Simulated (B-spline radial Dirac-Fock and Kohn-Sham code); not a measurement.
# U⁴⁺: N5-O23O23 lines in intermediate coupling

System: U⁴⁺, configuration [Rn] 5f2.

The computed values come from a radial finite-basis atomic code: Dirac-Fock ΔSCF + Breit + QED. The two-hole levels come from diagonalising the Coulomb interaction among the jj configurations; intensities are independent-particle Coulomb rates. Kinetic energies are from the vacuum level. Electron correlation is not included. Open outer shells are spectators and are not coupled to the holes.

```
kinetic energy (eV)  J  leading jj holes (weight)  leading LS term (weight)  intensity (%)
              149.0  0                O2O2 (1.00)                ³P0 (0.62)            5.2
              205.0  2                O2O3 (1.00)                ¹D2 (0.70)           71.7
              207.8  1                O2O3 (1.00)                ³P1 (1.00)            1.9
              256.1  0                O3O3 (1.00)                ¹S0 (0.62)            1.0
              261.5  2                O3O3 (1.00)                ³P2 (0.70)           20.1
```

The strongest line, by its leading LS label ¹D2, lies at 205.0 eV. The mean weight of the leading component is 1.00 in jj and 0.73 in LS coupling, so jj labels describe these levels better.
